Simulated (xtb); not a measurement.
Stepwise substitution at one centre (B N(CH3)2-H). Gas-phase values, no solvent. One relaxed conformer stands for each flexible species; it need not be the lowest. Strings in code marks are SMILES.

Quantity: redistribution energy (mixed species minus the weighted end members), in eV.

Starting species: `CN(C)B(N(C)C)N(C)C` (neutral, multiplicity 1). Species formed or compared: 2 of 3 N(CH3)2 replaced by H: `BN(C)C` (H–B–N–C torsion 0°) (neutral, multiplicity 1), with this geometry (Å):

```xyz
12

B      1.1028     1.0415     0.4711
N      0.1460     0.1383     0.0638
C      0.4288    -1.2232    -0.3295
C     -1.2655     0.4329    -0.0260
H      2.2260     0.7092     0.5071
H      0.7774     2.1274     0.7681
H      1.4955    -1.4159    -0.2580
H      0.1054    -1.4012    -1.3608
H     -0.1025    -1.9293     0.3176
H     -1.8409    -0.2375     0.6214
H     -1.4504     1.4591     0.2781
H     -1.6226     0.2987    -1.0530
```

Task: Estimate the redistribution energy (mixed species minus the weighted end members) that GFN2-xTB (xtb) returns for this input.

Result: -0.64 eV.
